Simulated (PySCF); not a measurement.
## Rn²⁺ (radon, charge +2) across methods

[Xe] 4f14 5d10 6s2 6p3 7s1, high-spin 5S determinant (an excited configuration). Calculation: PySCF 2.14, in aug-cc-pwCVTZ-DK3 (11s10p8d5f1g, 125 functions); the spin-free X2C one-electron Hamiltonian (Gaussian nucleus).

| method | E (hartree) | mean ε 6s β (eV) | mean ε 6p α (eV) | mean ε 7s α (eV) | Σ⟨r²⟩ (bohr²) | ⟨S²⟩ |
| --- | --- | --- | --- | --- | --- | --- |
| r2SCAN | -23558.16 | -42.435 | -29.628 | -13.624 | 67.57 | 6.002 |
| PBE0 | -23557.99 | -43.548 | -30.459 | -14.222 | 67.20 | 6.001 |
| PBE | -23558.39 | -42.371 | -28.965 | -13.700 | 67.02 | 6.001 |
| LDA | -23544.33 | -42.935 | -29.090 | -13.936 | 66.79 | 6.001 |
| UHF | -23551.64334 | -45.607 | -34.072 | -15.398 | 68.56 | 6.003 |

Spin-orbit coupling, which splits the p, d and f shells strongly at this Z, is absent. Spin-orbit coupling is strong in this species (close to jj coupling), so the high-spin LS determinant is a model state, not a physical level. The outer electron is Rydberg-like, and this basis confines it to a smaller radius and binds it less than a complete one would.
